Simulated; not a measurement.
Born–Oppenheimer molecular dynamics of ClF$_{2}$GeH$_{3}$O (8 atoms, charge 0, multiplicity 1). It starts at the highest image of a converged band. Of that band: Neighbouring images differ by up to 1.6 eV, so the band resolves the path poorly. A vibrational analysis at the climbing image gives one clearly imaginary mode, 1415i cm⁻¹: a first-order saddle point.

These are results of RKS PBE0-D4/def2-SVP, not measurements.

| Quantity | Value |
| --- | --- |
| ensemble | NVE (velocity Verlet) |
| time step | 0.5 fs |
| steps asked | 76 |
| starting velocities drawn for | 300 K |
| seed | 6419 |

First frame:

```xyz
8
Properties=species:S:1:pos:R:3
Ge 0.157 0.337 -0.051
H -0.958 0.656 1.320
F 1.634 0.201 -0.949
Cl -1.107 1.313 -1.457
F -0.095 -1.347 0.221
O 1.008 1.352 1.313
H 1.923 1.232 1.614
H -0.080 1.048 1.741
```

What does the run give?

The run went to its last step.

```yaml
steps_done: 76
time_covered: 38 fs
mean_temperature_over_the_second_half: 1322 K
spread_of_the_potential_energy_over_the_second_half: 25.8 meV per atom
mean_potential_energy_of_the_second_half_above_the_start: -99.1 meV per atom
```

The conserved energy stayed within 0.21 meV per atom of its start (net change -0.21 meV per atom), so the integration is sound. The kinetic energy rose, since the run started high on the potential surface and went downhill. It ends in pieces (ClF2GeH + H2O), so much of that is their flight and rotation, not heat. A run of 0.038 ps of so small a system gives no equilibrium averages. The orbitals stay closed-shell, which can raise the energy where a bond breaks towards radicals; this wasn't checked here.

What happens to the structure?

Between its relaxed ends the band would form Ge1–O6, H2–H8 and break Ge1–H2, O6–H8. These pairs go: Ge1–O6 1.90 → 2.41 Å, H2–H8 1.05 → 2.38 Å, Ge1–H2 1.80 → 1.55 Å, O6–H8 1.21 → 0.99 Å. In the last frame they stand as before the step (other bonds may differ from the relaxed reactants and products). It ends as ClF2GeH + H2O. Pairs count as bonded within 1.25 times the sum of covalent radii (0.12 Å more for H–H). Another seed would give other details.

How do temperature and energy run in time?


```
time (fs)  T (K)  potential energy less start (eV)  conserved less start (meV/atom)
        0    300                             0.000                             0.00
        1    293                             0.005                             0.00
        2    272                             0.021                             0.01
        3    243                             0.044                             0.02
        4    213                             0.068                             0.03
        5    191                             0.085                             0.05
        6    184                             0.091                             0.05
        7    197                             0.081                             0.06
        8    234                             0.051                             0.07
        9    303                            -0.002                             0.08
       10    410                            -0.085                             0.08
       11    557                            -0.199                             0.05
       12    725                            -0.330                            -0.03
       13    877                            -0.448                            -0.09
       14    981                            -0.529                            -0.13
       15   1017                            -0.557                            -0.17
       16    969                            -0.520                            -0.15
       17    861                            -0.436                            -0.03
       18    769                            -0.363                             0.08
       19    757                            -0.354                             0.09
       20    832                            -0.413                             0.01
       21    952                            -0.506                            -0.06
       22   1068                            -0.596                            -0.07
       23   1172                            -0.677                            -0.05
       24   1267                            -0.751                            -0.12
       25   1316                            -0.789                            -0.15
       26   1301                            -0.777                            -0.07
       27   1265                            -0.749                             0.02
       28   1260                            -0.745                             0.03
       29   1290                            -0.768                            -0.04
       30   1315                            -0.788                            -0.07
       31   1325                            -0.795                             0.03
       32   1373                            -0.832                             0.07
       33   1477                            -0.913                            -0.04
       34   1584                            -0.996                            -0.08
       35   1666                            -1.060                            -0.08
       36   1725                            -1.106                            -0.11
       37   1746                            -1.123                            -0.17
       38   1695                            -1.084                            -0.21
```

Time of the run: 3.4 min on 2 threads of Intel(R) Xeon(R) 6975P-C (Granite Rapids), with other jobs on the host, peak memory 0.28 GiB.
